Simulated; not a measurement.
Reactions of `CO[SiH](C#N)OC`.

Calculated with an electronic-structure code (gas phase, PBE0-D4/def2-TZVP geometries, no zero-point term in ΔE). CBS: MP2 limit from def2 TZ/QZ plus the TZ coupled-cluster correction, frozen cores. This one scheme is used for every species. Elements past krypton have def2 core potentials. For Br, Ge, Sb outer-core shells are correlated without core-valence functions, which leaves a few kJ/mol of doubt a bond. Scalar relativity is left out up to krypton. Each species was taken in one conformer, which may not be the lowest. Close contacts that the SMILES don't draw, and that count in the energies: O···B 1.68 Å in `BCO`.

Problem. Order these by ΔE at CCSD(T)/CBS, lowest first. (An estimate is asked.)
A. `CO[SiH](C#N)OC` + `BCO` → `BCOC#N` + `CO[SiH2]OC`
B. `CO[SiH](C#N)OC` + `FC(Br)Br` → `CO[SiH](Br)OC` + `N#CC(F)Br`
C. `CO[SiH](C#N)OC` + `[F][SbH][F]` → `CO[SiH2]C#N` + `C[O][Sb]([F])[F]`
D. `CO[SiH](C#N)OC` + `CO[SiH2]Cl` → `CO[SiH2]C#N` + `CO[SiH](Cl)OC`
E. `CO[SiH](C#N)OC` + `C=C` → `C=CC#N` + `CO[SiH2]OC`
F. `CO[SiH](C#N)OC` + `F[CH2][AlH][F]` → `CO[SiH](F)C#N` + `CO[CH2][AlH][F]`
G. `CO[SiH](C#N)OC` + `[SH][GeH3]` → `CO[SiH2]OC` + `N#[C][GeH2][SH]`
H. `CO[SiH](C#N)OC` + `C[SiH](F)S` → `CO[SiH](F)OC` + `C[SiH](S)C#N`

Solution. B (-0.89 eV), F (-0.66 eV), H (-0.22 eV), D (-0.05 eV), G (+0.20 eV), C (+0.29 eV), E (+0.47 eV), A (+1.21 eV).

Largest T1 diagnostic: 0.015, for `[F][SbH][F]`.

Wall-clock times of runs on species here (4 to 14 atoms): PBE0-D4/def2-TZVP relaxation (22 runs), 2.9 to 55 s each on 2 to 4 threads, plus one NVIDIA H100 GPU for 4 of the runs; PBE0-D4/def2-TZVP vibrational analysis (16 runs), 12 s to 3.4 min each on 2 to 4 threads. They ran on various AMD EPYC, Arm Neoverse and Intel Xeon processors (where recorded). Some hosts and some GPUs were shared, and the program was a development build.
